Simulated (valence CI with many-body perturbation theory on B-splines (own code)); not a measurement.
**Which ion has this spectrum?**

A relativistic CI+MBPT calculation for an atom or ion with 8 electrons gives these levels (Ry):

```tsv
J	Parity	E	g
2	even	0.00	1.28
0	even	6.06	
1	even	260.25	1.45
2	even	261.53	1.10
2	odd	301.39	1.44
1	odd	309.68	1.13
0	even	525.18	
0	odd	563.07	
1	odd	566.21	1.25
0	even	614.58	
2	odd	936.94	1.46
1	odd	937.81	1.11
1	even	949.40	1.45
2	even	949.42	1.13
```

The energies are calculated, and their last digits are not significant.

(1) Which is it?
A. Fr79+
B. Th82+
C. Ac81+
D. Ra80+

Answers

(1) B. Th82+, ground level (2s^2 2p1/2^2 2p3/2^2) J=2.

The run behind this took 4.5 min of wall time on one thread of Intel Xeon at 2.3 GHz. The host was shared with other jobs.
